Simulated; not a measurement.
Isolated molecules relaxed with PBE0-D4/def2-TZVP; ΔE leaves out vibrations. CCSD(T)/CBS is the MP2 limit (def2-TZVPP, def2-QZVPP) plus CCSD(T) − MP2 in def2-TZVPP, frozen cores. Functionals use def2-TZVPP. B3LYP here is the variant with VWN-RPA as its local correlation; programs differ in this. Each species was taken in one conformer, which may not be the lowest.

Reaction (formal exchange of groups at the Si–N bond): `O=C(S)N[SiH3]` + `F[CH2][AlH2]` → `F[CH]([AlH2])[SiH3]` + `NC(=O)S`

`O=C(S)N[SiH3]`:

Cartesian coordinates in Å:
```
O 0.076 -1.830 -0.481
C 0.539 -1.023 0.289
S 1.751 -1.564 1.484
N 0.165 0.283 0.274
Si -1.032 0.769 -0.922
H 1.969 -0.386 2.090
H 0.574 0.921 0.933
H -0.527 0.550 -2.295
H -1.204 2.222 -0.665
H -2.312 0.058 -0.708
```

`F[CH2][AlH2]`:

```xyz
7

F     1.592    0.596   -0.838
C     0.842   -0.246   -0.012
Al   -1.070    0.266    0.051
H     1.299   -0.229    0.987
H     0.973   -1.275   -0.376
H    -1.610    1.505   -0.774
H    -2.026   -0.617    0.962
```

`F[CH]([AlH2])[SiH3]`:

Cartesian coordinates in Å:
```
F -0.810 -0.356 -1.762
C 0.034 -0.438 -0.633
Al 1.370 1.021 -0.648
Si -1.031 -0.492 0.928
H 0.560 -1.404 -0.683
H 1.285 2.156 -1.746
H 2.485 1.002 0.481
H -1.704 0.819 1.139
H -2.065 -1.555 0.846
H -0.125 -0.753 2.079
```

`NC(=O)S`:

Cartesian coordinates in Å:
```
N 0.782 0.449 0.115
C -0.202 -0.082 -0.653
O -0.200 -0.079 -1.855
S -1.599 -0.801 0.212
H 0.865 0.227 1.090
H 1.611 0.744 -0.374
H -1.258 -0.457 1.465
```

```tsv
level	ΔE (kcal/mol)	difference from CCSD(T)/CBS
PBE0-D4	12.5	-2.3
B3LYP-D4	14.0	-0.8
r2SCAN	12.9	-1.9
PBE0	12.4	-2.4
B3LYP	13.8	-1.0
CCSD/def2-TZVPP	15.3	0.5
CCSD(T)/def2-TZVPP	15.0	0.2
HF/def2-QZVPP	17.3	2.5
HF/CBS(def2)	17.3	2.5
CCSD/CBS(def2)	15.1	0.3
CCSD(T)/CBS	14.8	0
```

Largest T1 diagnostic among the species: 0.015.

In def2-TZVPP, CCSD(T) changes the Hartree–Fock value by −2.1 kcal/mol (the triples alone add −0.3 kcal/mol) and MP2 changes it by −1.3 kcal/mol. From PBE to PBE0 (25 % exact exchange), in def2-TZVPP and without D4, ΔE moves by +1.2 kcal/mol.

CCSD(T)/CBS has its own doubt, a few kJ/mol and more with outer-core shells, so smaller differences from it don't rank the levels.

Wall-clock times of runs on species here (7 to 10 atoms): PBE0-D4/def2-TZVPP single point (4 runs), 1.6 to 4.5 s each on 2 to 4 threads; B3LYP-D4/def2-TZVPP single point (4 runs), 2.1 to 7 s each on 2 to 4 threads; MP2/def2-QZVPP single point (4 runs), 8 to 27 s each on 2 to 4 threads; PBE0-D4/def2-TZVP relaxation (4 runs), 11 to 43 s each on 2 to 4 threads; PBE0-D4/def2-TZVP vibrational analysis (3 runs), 45 s to 3 min each on 2 threads; CCSD(T)/def2-TZVPP single point (4 runs), 15 s to 2.2 min each on 2 to 4 threads. They ran on Arm Neoverse V1 or Arm Neoverse V2. The hosts were shared with other jobs. The program was a development build.
